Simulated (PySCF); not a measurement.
Job file and geometry (Å, from GFN2-xTB) of an NMR shielding run on SMILES CC#[N+][AlH2-][C@@H](C)[GeH3], C₄H₁₂AlGeN, GIAO PBE0/pcSseg-1 NMR shielding, non-relativistic, gas phase in PySCF; density fitting, a coarse starting grid and PySCF grid level 2 are the driver's defaults:

```
$ OMP_NUM_THREADS=1 python probes_run.py task.json out

{"job": {"kind": "nmr", "xc": "PBE0", "basis": "pcSseg-1"}, "charge": 0, "multiplicity": 1}
C      3.100653    -0.629243     0.755657
C      2.250358     0.164358    -0.060367
N      1.564052     0.799784    -0.726550
Al    -0.133254     1.829756    -0.846313
C     -1.484326     0.467070    -0.167179
C     -2.330375     0.039868    -1.377779
Ge    -0.944216    -1.135289     0.839661
H      3.894435    -1.070546     0.153203
H      3.537897    -0.005521     1.535228
H      2.504342    -1.418590     1.216085
H     -0.257238     2.172366    -2.355457
H      0.336505     2.924336     0.172178
H     -2.145863     1.015857     0.528867
H     -2.629358     0.918348    -1.957191
H     -1.749725    -0.603577    -2.039754
H     -3.233383    -0.503176    -1.086495
H     -0.184237    -0.871695     2.119975
H     -0.017860    -2.050472     0.064792
H     -2.088211    -2.034385     1.239143
```

Problem. What does the program print?

Solution. 
```
coarse grid: 69272 points
cycle   1  E = -2532.7942080907  dE = -2.358e-01  |g| = 9.807e-01  |ddm| = 3.871e+00
cycle   2  E = -2532.5895872127  dE =  2.046e-01  |g| = 1.335e+00  |ddm| = 1.423e+00
cycle   3  E = -2532.8760834541  dE = -2.865e-01  |g| = 4.043e-01  |ddm| = 1.063e+00
cycle   4  E = -2532.9085465269  dE = -3.246e-02  |g| = 9.996e-02  |ddm| = 2.541e-01
cycle   5  E = -2532.9102374781  dE = -1.691e-03  |g| = 2.877e-02  |ddm| = 8.569e-02
cycle   6  E = -2532.9104515775  dE = -2.141e-04  |g| = 6.069e-03  |ddm| = 3.067e-02
cycle   7  E = -2532.9104587795  dE = -7.202e-06  |g| = 1.042e-03  |ddm| = 6.180e-03
final grid: 145216 points
cycle   8  E = -2532.9104041874  dE = -7.535e-08  |g| = 1.119e-03  |ddm| = 2.865e-03
cycle   9  E = -2532.9104039796  dE =  2.078e-07  |g| = 1.568e-03  |ddm| = 2.216e-03
cycle  10  E = -2532.9104044344  dE = -4.548e-07  |g| = 4.098e-04  |ddm| = 1.173e-03
cycle  11  E = -2532.9104044718  dE = -3.740e-08  |g| = 6.533e-05  |ddm| = 2.772e-04
cycle  12  E = -2532.9104044724  dE = -6.639e-10  |g| = 7.528e-06  |ddm| = 4.175e-05
converged SCF energy = -2532.9104044724

GIAO shielding tensors (ppm)
atom      isotropic    diamagn.    paramagn.     s11        s22        s33       span
  0 C      185.101     251.215     -66.114    175.476    178.609    201.218     25.742
  1 C       52.671     271.008    -218.336    -57.879    -49.205    265.097    322.975
  2 N       21.184     336.410    -315.226   -130.844   -122.404    316.801    447.645
  3 Al     416.801     796.929    -380.127    376.779    422.991    450.634     73.856
  4 C      181.921     251.596     -69.675    168.143    181.673    195.947     27.804
  5 C      166.078     245.533     -79.455    152.033    163.946    182.255     30.222
  6 Ge    1556.607    2759.575   -1202.969   1443.594   1495.102   1731.124    287.530
  7 H       29.411      25.249       4.162     24.637     26.490     37.107     12.470
  8 H       29.356      26.745       2.612     24.803     26.736     36.530     11.727
  9 H       28.840      31.397      -2.557     22.597     29.405     34.519     11.922
 10 H       28.026      30.547      -2.521     24.969     26.177     32.932      7.964
 11 H       27.349      30.593      -3.245     24.141     25.696     32.209      8.068
 12 H       31.216      32.611      -1.395     26.519     28.946     38.182     11.664
 13 H       29.812      29.222       0.589     24.276     27.655     37.504     13.227
 14 H       30.431      30.922      -0.491     26.214     28.707     36.371     10.158
 15 H       30.082      29.227       0.855     24.557     28.161     37.530     12.973
 16 H       28.164      33.317      -5.153     21.774     23.493     39.227     17.453
 17 H       28.408      33.803      -5.395     22.336     24.393     38.495     16.159
 18 H       27.995      31.186      -3.191     21.497     22.393     40.095     18.598
```

Relativistic effects, spin–orbit coupling among them, are left out; they matter for Ge and for the light atoms bonded to it.

Size and cost of the density-fitted run: 210 basis functions, 78 s wall time on 1 thread of an Arm Neoverse N1, shared host; peak memory 0.96 GiB.
